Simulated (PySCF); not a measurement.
# Electron correlation in Rn(71+) (radon, charge +71)

[Ne] 3s2 3p3, high-spin 4S determinant. All numbers are calculated (PySCF 2.14, the spin-free X2C one-electron Hamiltonian (Gaussian nucleus), in an uncontracted even-tempered set (17 s from 23 bohr⁻², ratio 2.5; 12 p from 30 bohr⁻², ratio 2.5; 4 d from 110 bohr⁻², ratio 2.7; 4 f from 170 bohr⁻², ratio 2.7)). Frozen: 1s2; 13 electrons correlated; the 17 highest virtual orbitals of each spin left out.

| level | correlation energy (mhartree) |
| --- | --- |
| CCSD | -596.57 |
| (T) | -0.35 |
| CCSD(T) | -596.92 |

Diagnostics: T1 = 8.9e-05, D1 = 0.0003, largest double amplitude 0.013.

Spin-orbit coupling is strong in this species (close to jj coupling), so the high-spin LS determinant is a model state, not a physical level.

Cost of the coupled-cluster step: roughly 40 core-seconds, for 13 correlated electrons.

At this charge the one-electron X2C treatment keeps the bare 1/r₁₂, with no two-electron picture change or Breit term. The effect here is smaller than on the frozen 1s shell; and a scalar Hamiltonian misses the large spin-orbit splitting of the p shells, which matters for ns² → np² pairs.

Spin-orbit coupling is strong in this species, so the high-spin LS determinant is a model state.
